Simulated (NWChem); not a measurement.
|  | SMILES | formula | geometry optimised at |
|---|---|---|---|
| A | Cl[Si]I | SiICl, singlet | PBE0/def2-SVP |
| B | F[SiH3] | SiH3F | PBE-D3(BJ)/def2-SVP |
| C | [GeH][I] | GeHI, singlet | PBE0/def2-SVP |
| D | [F][Sn][I] | SnIF, singlet | PBE0/def2-SVP |

Rank by static isotropic polarisability, lowest first, as NWChem gives it at PBE/def2-SVPD; def2 core potentials past Kr.

B (30.4 bohr³), C (74.9 bohr³), D (82.4 bohr³), A (85.3 bohr³)
